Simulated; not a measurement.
Reactions of C₂H₈ClNOSi, SMILES `CO[Si](C)(N)Cl`.

Gas-phase electronic energies from the program, PBE0-D4/def2-TZVP geometries. CCSD(T)/CBS adds triple-zeta CCSD(T) − MP2 to the extrapolated MP2 energy (def2 sets, frozen cores). This one scheme is used for every species. Functionals use def2-TZVPP. For Br, Ga, Ge outer-core shells are correlated without core-valence functions, which leaves a few kJ/mol of doubt a bond. Scalar relativity is left out up to krypton. One conformer a species, not always the lowest. Close contacts that the SMILES don't draw, and that count in the energies: Cl···Al 2.59 Å in `[OH][Al]([F])[CH2]Cl`.

| reaction | CCSD(T)/CBS(def2) (eV) |
| --- | --- |
| `CO[Si](C)(N)Cl` + `CC(O)S` → `COC(C)S` + `CO[SiH](N)Cl` | 0.87 |
| `CO[Si](C)(N)Cl` + `C=C(F)S` → `CO[Si](C)(N)F` + `C=C(S)Cl` | -0.69 |
| `CO[Si](C)(N)Cl` + `C#[C][AlH][F]` → `CO[Si](N)(F)Cl` + `C#[C][AlH][CH3]` | ? |
| `CO[Si](C)(N)Cl` + `C#CCS` → `C[Si](N)(S)Cl` + `C#CCOC` | 0.74 |
| `CO[Si](C)(N)Cl` + `[OH][Al]([SH])[SH]` → `CO[Si](C)(N)O` + `[SH][Al]([SH])[Cl]` | -0.27 |
| `CO[Si](C)(N)Cl` + `[OH][Ge][Cl]` → `C[Si](N)(O)Cl` + `C[O][Ge][Cl]` | -0.01 |
| `CO[Si](C)(N)Cl` + `B[CH2][GaH2]` → `B[CH2][GaH][CH3]` + `C[Si](N)(O)Cl` | ? |
| `CO[Si](C)(N)Cl` + `[CH3][Al]([OH])[F]` → `CO[SiH](C)N` + `[OH][Al]([F])[CH2]Cl` | 2.09 |
| `CO[Si](C)(N)Cl` + `F[Si]1(Cl)CO1` → `C[Si](N)(Cl)Cl` + `CO[Si]1(F)CO1` | ? |
| `CO[Si](C)(N)Cl` + `FBBr` → `C[SiH](N)Cl` + `COB(F)Br` | -0.23 |

(1) Fill in the missing values. (An estimate is asked.)

Largest T1 diagnostic: 0.015, for `C[O][Ge][Cl]`.

Answers

(1) Computed: `CO[Si](C)(N)Cl` + `C#[C][AlH][F]` → `CO[Si](N)(F)Cl` + `C#[C][AlH][CH3]`: +0.46 eV; `CO[Si](C)(N)Cl` + `B[CH2][GaH2]` → `B[CH2][GaH][CH3]` + `C[Si](N)(O)Cl`: -1.00 eV; `CO[Si](C)(N)Cl` + `F[Si]1(Cl)CO1` → `C[Si](N)(Cl)Cl` + `CO[Si]1(F)CO1`: -0.04 eV.

Wall-clock times of runs on species here (4 to 15 atoms): PBE0-D4/def2-TZVPP single point (30 runs), 1.8 to 5 s each on 2 to 4 threads, plus one NVIDIA H100 GPU for 4 of the runs; PBE0-D4/def2-TZVP vibrational analysis (23 runs), 58 s to 2.9 min each on 2 to 4 threads, plus one NVIDIA H100 GPU for one of the runs. They ran on various AMD EPYC, Arm Neoverse and Intel Xeon processors (where recorded). Some hosts and some GPUs were shared with other jobs. The program was a development build.
